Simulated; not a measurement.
Compare A (`[SiH3][GeH2][CH2]S`) with its isomer B (`C[SiH2][GeH2][SH]`).

Program: an electronic-structure code. Geometries: PBE0-D4/def2-TZVP. ΔE: electronic, gas phase. CCSD(T)/CBS is the MP2 limit (def2-TZVPP, def2-QZVPP) plus CCSD(T) − MP2 in def2-TZVPP, frozen cores. Functionals use def2-TZVPP. B3LYP here is the variant with VWN-RPA as its local correlation; programs differ in this. For Ge outer-core shells are correlated without core-valence functions, which leaves a few kJ/mol of doubt a bond. Scalar relativity is left out up to krypton. Each species was taken in one conformer, which may not be the lowest.

A:

Z-matrix (Å, degrees):
```
Si
Ge 1 2.381
H 1 1.487 2 109.1
H 1 1.488 2 109.9 3 -119.0
H 1 1.484 2 111.1 3 120.7
C 2 1.969 1 108.4 3 -41.3
H 2 1.543 1 110.9 3 -158.7
H 2 1.544 1 112.3 3 80.5
S 6 1.808 2 111.6 1 -51.2
H 6 1.091 2 112.0 1 -176.5
H 6 1.092 2 108.6 1 64.5
H 9 1.343 6 97.5 2 -52.0
```

B:

```xyz
12

C    -0.594    1.570   -0.817
Si   -0.504   -0.297   -0.913
Ge    0.092   -1.180    1.216
S     2.034   -0.243    1.825
H    -1.397    1.884   -0.148
H    -0.779    2.002   -1.803
H     0.346    1.972   -0.432
H     0.552   -0.729   -1.872
H    -1.799   -0.882   -1.361
H    -0.870   -0.752    2.339
H     0.229   -2.715    1.248
H     2.690   -0.629    0.718
```

Problem. Which isomer does CCSD(T)/CBS put lower? Give the gap. (Best estimate.)

Solution. The program gave: B, by 27.1 kcal/mol.

Problem. Give E(B) − E(A) in kcal/mol with B3LYP, PBE-D4, B3LYP-D4, B2PLYP, MP2/def2-TZVPP, CCSD/def2-TZVPP, CCSD(T)/def2-TZVPP. (Best estimate.)

Solution. The program gave: B3LYP -28.6, PBE-D4 -27.8, B3LYP-D4 -28.1, B2PLYP -28.2, MP2/def2-TZVPP -27.5, CCSD/def2-TZVPP -27.2, CCSD(T)/def2-TZVPP -26.9. None reverses the order clearly.

Largest T1 diagnostic: 0.011.

In def2-TZVPP, CCSD(T) changes the Hartree–Fock value by +2.4 kcal/mol (the triples alone add +0.3 kcal/mol) and MP2 changes it by +1.9 kcal/mol.

Wall times of runs on species here (12 atoms): PBE-D4/def2-TZVPP single point (2 runs), 2.7 to 3.4 s each; PBE0-D4/def2-TZVPP single point (2 runs), 3.7 to 5.5 s each; B3LYP-D4/def2-TZVPP single point (2 runs), 5.5 to 8 s each; PBE0-D4/def2-TZVP relaxation (2 runs), 30 to 46 s each; PBE0-D4/def2-TZVP vibrational analysis, 4.1 min; CCSD(T)/def2-TZVPP single point (2 runs), 3.5 to 5.3 min each. They ran on 4 threads of Arm Neoverse V1 or Arm Neoverse V2 (where recorded). Some hosts were shared with other jobs. The program was a development build.
